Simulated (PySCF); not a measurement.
## How methods differ on the ionisation energy of Rn⁷³⁺

Rn⁷³⁺ [Ne] 3s2 3p1 (2P) → Rn⁷⁴⁺ [Ne] 3s2 (1S), as a difference of total energies. Calculation: PySCF 2.14, in an uncontracted even-tempered set (17 s from 23 bohr⁻², ratio 2.5; 12 p from 30 bohr⁻², ratio 2.5; 4 d from 110 bohr⁻², ratio 2.7; 4 f from 170 bohr⁻², ratio 2.7); the spin-free X2C one-electron Hamiltonian (Gaussian nucleus). Correlated levels: outer shells: 1s2 frozen; virtual orbitals above 40 to 60 times the deepest correlated orbital energy dropped. The calculations carry no spin-orbit coupling.

| method | ionisation energy (eV) |
| --- | --- |
| UHF | 9256.0 |
| MP2 (outer shells) | 9256.8 |
| SCS-MP2 (outer shells) | 9256.7 |
| CCSD (outer shells) | 9256.9 |
| CCSD(T) (outer shells) | 9256.9 |

A first-order spin-orbit estimate (lowest level to lowest level, LS coupling) adds 451.5 eV.

Breit and QED terms and the two-electron picture change are absent.

First order in ζ underestimates the shift of j = l − 1/2 levels at high Z.

For comparison: 9780 ± 90 eV (theoretical estimate listed by NIST; NIST Atomic Spectra Database, ionization energies).
